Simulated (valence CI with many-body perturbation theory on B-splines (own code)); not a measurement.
# Which ion has this spectrum?

A relativistic CI+MBPT calculation for an atom or ion with 33 electrons gives these levels (eV):

```csv
J,Parity,E,g
3/2,odd,0.00,1.33
3/2,even,250.84,0.78
5/2,even,359.24,1.19
3/2,odd,481.84,1.46
5/2,odd,489.66,1.19
1/2,odd,500.42,0.65
5/2,odd,631.35,0.85
5/2,even,656.71,1.46
7/2,odd,664.99,1.13
1/2,even,680.35,2.02
3/2,even,682.17,1.18
5/2,even,730.75,0.96
3/2,even,732.25,0.89
1/2,even,732.26,0.19
```

The energies are calculated, and their last digits are not significant.

Problem. Which is it?
A. Md68+
B. Fm67+
C. Lr70+
D. Cf65+

Solution. B. Fm67+, ground level (4s^2 4p1/2^2 4p3/2) J=3/2.

Timing: the run behind this took 3.4 min on one thread of Arm Neoverse V2. The host was shared with other jobs, which can slow a run.
